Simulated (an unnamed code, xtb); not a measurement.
**Two isomers of C2H10GeSn**

Structure I is `[CH3][GeH]([CH3])[SnH3]`, a singlet and structure II is `C[CH2][GeH2][SnH3]`, a singlet. Both are isolated molecules in the gas phase, relaxed with BLYP-D3(BJ)/def2-SVP; each stands in its lowest conformer found.

Runs give these differences E(II) − E(I): GFN2-xTB −0.6 kcal/mol; HF/STO-3G +7.7 kcal/mol (at GFN2-xTB geometries); r2SCAN-D4/def2-SVP +7.5 kcal/mol (at GFN2-xTB geometries).

Estimate which is lower in electronic energy at CCSD(T)/def2-SVP + ΔMP2/def2-TZVPP, and by roughly how much.

The CCSD(T)/def2-SVP + ΔMP2/def2-TZVPP calculation puts structure I lower, by 9.1 kcal/mol.

How the difference moves with the method:

| level | geometry | E(II) − E(I) (kcal/mol) | departure from the last row (kcal/mol) | job, with rough time for the two |
| --- | --- | --- | --- | --- |
| GFN2-xTB | GFN2-xTB | −0.6 | −9.7 | optimisation |
| HF/STO-3G | GFN2-xTB | +7.7 | −1.5 | single point, 3.5 s |
| r2SCAN-D4/def2-SVP | GFN2-xTB | +7.5 | −1.6 | single point, 9 s |
| BLYP-D3(BJ)/def2-SVP | BLYP-D3(BJ)/def2-SVP | +6.5 | −2.6 | optimisation, 3.6 min |
| HF/def2-SVP | BLYP-D3(BJ)/def2-SVP | +6.7 | −2.4 | part of the CCSD(T) run |
| MP2/def2-SVP | BLYP-D3(BJ)/def2-SVP | +6.5 | −2.7 | part of the CCSD(T) run |
| CCSD(T)/def2-SVP | BLYP-D3(BJ)/def2-SVP | +5.6 | −3.6 | single point |
| CCSD(T)/def2-SVP + ΔMP2/def2-TZVPP | BLYP-D3(BJ)/def2-SVP | +9.1 |  | single point, 4 min |

As drawn, II has 1 C–C, 1 Ge–H in place of 1 C–Ge, 1 C–H.

GFN2-xTB puts the two in the other order. The largest departure from CCSD(T)/def2-SVP + ΔMP2/def2-TZVPP is that of GFN2-xTB, 9.7 kcal/mol. The last row adds to CCSD(T) the change of the MP2 difference between the two basis sets, here +3.6 kcal/mol, a large step that makes the value less sure.

With harmonic frequencies from BLYP-D3(BJ)/def2-SVP (ideal gas, rigid rotor, one conformer each, 298.15 K, 1 atm): on the last row, ΔE + ΔZPE = +9.1 kcal/mol. A mode under 50 cm⁻¹ makes harmonic enthalpies and free energies unreliable, so none is given.

The correlated steps freeze 15 core orbitals; the filled d shell of Ge and Sn is correlated, in a basis made for valence electrons. Atoms past krypton carry core potentials in the def2 sets, other sets are all-electron and non-relativistic, and no spin–orbit term is included. Codes used: unnamed code, xtb 6.7.1; the last row on 2 threads of Intel(R) Xeon(R) Processor @ 2.50GHz (Skylake/Cascade Lake) on a shared host.
